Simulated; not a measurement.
Reaction: MgCl2 (SMILES [Cl][Mg][Cl]) → MgCl2+ (parent SMILES [Cl][Mg][Cl], doublet) + e-
Each species at its own B3LYP-D3(BJ)/def2-TZVP minimum.

Property: adiabatic ionisation energy (electronic), in eV. UHF or UKS for unpaired electrons; spin-orbit terms are left out. Correlated methods leave the cores frozen. No relativity. CBS(X,Y): correlation extrapolated as X^-3, Hartree-Fock from the larger set. A bracket is a step between two methods taken in the basis named. Double hybrids freeze cores in their MP2 part. The spin of Cl2Mg+ (parent SMILES [Cl][Mg][Cl], doublet) was assumed, and the state is the lowest solution found for it.

CCSD(T)/CBS(def2-TZVPP,def2-QZVPP) + [CCSDT(Q) - CCSD(T)]/def2-TZVPP + [CCSDTQ - CCSDT(Q)]/def2-SVP gives 11.86 eV.

How far off this value is PBE/def2-TZVPD, in which direction, and how far these levels: r2SCAN/def2-TZVPD, B3LYP/def2-TZVPD, PBE0/def2-TZVPD, wB97M-V/def2-TZVPD, B2PLYP/def2-TZVPD, CCSD(T)/CBS(def2-TZVPP,def2-QZVPP)?

PBE gives 10.61 eV, 1.25 eV below it. Differences of the others: r2SCAN/def2-TZVPD -1.02; B3LYP/def2-TZVPD -0.85; PBE0/def2-TZVPD -0.77; wB97M-V/def2-TZVPD -0.23; B2PLYP/def2-TZVPD -0.58; CCSD(T)/CBS(def2-TZVPP,def2-QZVPP) -0.01 eV.
